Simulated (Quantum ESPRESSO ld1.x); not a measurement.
The numbers below are computed, except where a source is named.
The protactinium ion Pa63+, 28 electrons, occupied as [Ar] 3d10 (the NIST ground configuration). Code: ld1.x of Quantum ESPRESSO 7.5. Model: Dirac Kohn-Sham, revPBE, spin-unpolarised, spherical densities, point nucleus.

Radial electron density D(r) = 4 pi r^2 rho(r):

```
   r/bohr * D(r) (the largest magnitude, 169, reaches the edge; | marks zero)
0.0007656 |    *
0.0008495 |     *
0.0009502 |      *
 0.001054 |       *
 0.001179 |        *
 0.001309 |         *
 0.001464 |          *
 0.001624 |            *
 0.001816 |              *
 0.002016 |                *
 0.002254 |                  *
 0.002522 |                    *
 0.002798 |                       *
  0.00313 |                         *
 0.003473 |                            *
 0.003884 |                               *
  0.00431 |                                 *
 0.004821 |                                    *
 0.005349 |                                      *
 0.005983 |                                        *
 0.006639 |                                          *
 0.007425 |                                           *
 0.008239 |                                            *
 0.009216 |                                            *
  0.01031 |                                            *
  0.01144 |                                           *
  0.01279 |                                         *
   0.0142 |                                        *
  0.01588 |                                       *
  0.01762 |                                      *
  0.01971 |                                      *
  0.02187 |                                       *
  0.02446 |                                         *
  0.02714 |                                            *
  0.03035 |                                               *
  0.03395 |                                                  *
  0.03767 |                                                     *
  0.04214 |                                                      *
  0.04675 |                                                     *
  0.05229 |                                                   *
  0.05803 |                                                *
   0.0649 |                                            *
  0.07202 |                                         *
  0.08055 |                                        *
  0.08938 |                                         *
  0.09997 |                                           *
   0.1109 |                                              *
   0.1241 |                                              *
   0.1388 |                                            *
    0.154 |                                       *
   0.1722 |                               *
   0.1911 |                      *
   0.2138 |              *
   0.2372 |        *
   0.2653 |   *
   0.2944 | *
   0.3293 |*
   0.3654 *
   0.4087 *
   0.4535 *
   0.5072 *
```

D(r) has 3 maxima, at r = 0.00893, 0.0428, 0.121 bohr, and minima at 0.0188, 0.0806 bohr, inside which lie 2.09, 11.13 electrons.

Timing: the calculation behind this took 1.4 s on one thread (processor not recorded).
